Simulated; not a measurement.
Consider the redistribution: `C[SiH](O)[O][GeH2][OH]` + silanol → `[OH][GeH2][OH]` + `C[SiH](O)O[SiH3]`.

Isolated molecules relaxed with PBE0-D4/def2-TZVP; ΔE leaves out vibrations. CCSD(T)/CBS is the MP2 limit (def2-TZVPP, def2-QZVPP) plus CCSD(T) − MP2 in def2-TZVPP, frozen cores. DFT in def2-TZVPP. For Ge outer-core shells are correlated without core-valence functions, which leaves a few kJ/mol of doubt a bond. Scalar relativity is left out up to krypton. One conformer a species, not always the lowest.

`C[SiH](O)[O][GeH2][OH]`:

```xyz
14

C    -0.598   -0.288   -1.925
Si   -0.364    0.921   -0.546
O     1.276    1.153   -0.397
O    -0.965    0.355    0.864
Ge   -0.151   -0.736    2.007
O     1.230   -1.465    1.172
H    -1.654   -0.541   -2.042
H    -0.232    0.118   -2.870
H    -0.048   -1.209   -1.710
H    -1.017    2.231   -0.805
H     1.562    2.001   -0.055
H     0.298    0.125    3.200
H    -1.101   -1.880    2.365
H     1.763   -0.786    0.742
```

`O[SiH3]`:

```xyz
6

O     1.112   -0.635   -0.062
Si   -0.261    0.276   -0.110
H     1.163   -1.333    0.591
H    -1.462   -0.555   -0.398
H    -0.057    1.260   -1.198
H    -0.494    0.986    1.178
```

`[OH][GeH2][OH]`:

```xyz
7

O     1.287    0.570   -0.679
Ge   -0.374    0.310   -0.107
O    -0.747   -1.422   -0.026
H     1.929    0.626    0.032
H    -0.517    0.940    1.294
H    -1.298    0.859   -1.188
H    -0.281   -1.884    0.674
```

`C[SiH](O)O[SiH3]`:

Cartesian coordinates in Å:
```
C 0.000 1.919 0.132
Si -0.442 0.421 -0.857
O -2.017 0.093 -0.519
O 0.520 -0.845 -0.469
Si 0.984 -1.845 0.737
H -0.622 2.769 -0.158
H 1.047 2.191 -0.020
H -0.154 1.735 1.199
H -0.260 0.617 -2.318
H -2.454 -0.586 -1.035
H 1.104 -1.102 2.020
H 2.302 -2.427 0.382
H -0.007 -2.940 0.907
```

```csv
species,B2PLYP energy (Eh)
`C[SiH](O)[O][GeH2][OH]`,-2634.71618
`O[SiH3]`,-367.02731
`[OH][GeH2][OH]`,-2229.50712
`C[SiH](O)O[SiH3]`,-772.23551
```

(1) Work out ΔE.

Largest T1 diagnostic among the species: 0.012.

## Answers

(1) ΔE = (-2229.50712) + (-772.23551) − (-2634.71618) − (-367.02731) = 0.00086 Eh = +0.02 eV. CCSD(T)/CBS gives +0.05 eV.

The D4 term adds +0.05 eV with B3LYP and +0.03 eV with PBE0; it sums over pairs of atoms, weighted by their polarisabilities, and B3LYP, whose exchange is more repulsive, gets the larger term. In def2-TZVPP, CCSD(T) changes the Hartree–Fock value by +0.10 eV (the triples alone add +0.02 eV) and MP2 changes it by +0.10 eV.

B3LYP here is the variant with VWN-RPA as its local correlation; programs differ in this.

Wall times of runs on species here (6 to 14 atoms): PBE0-D4/def2-TZVPP single point (4 runs), 0.8 to 2.9 s each on 2 threads, plus one NVIDIA H100 GPU for 2 of the runs; MP2/def2-QZVPP single point (4 runs), 4.3 to 5.5 s each on 2 threads, plus one NVIDIA H100 GPU for 2 of the runs; CCSD(T)/def2-TZVPP single point (4 runs), 5.5 to 15 s each on 2 threads, plus one NVIDIA H100 GPU for 2 of the runs; PBE0-D4/def2-TZVP vibrational analysis (2 runs), 22 to 27 s each on 2 threads; PBE0-D4/def2-TZVP relaxation (4 runs), 6 to 62 s each on 2 threads, plus one NVIDIA H100 GPU for 2 of the runs. The processor was AMD EPYC 7R13 (where recorded). Some hosts and some GPUs were shared, so the times are rough. The program was a development build.
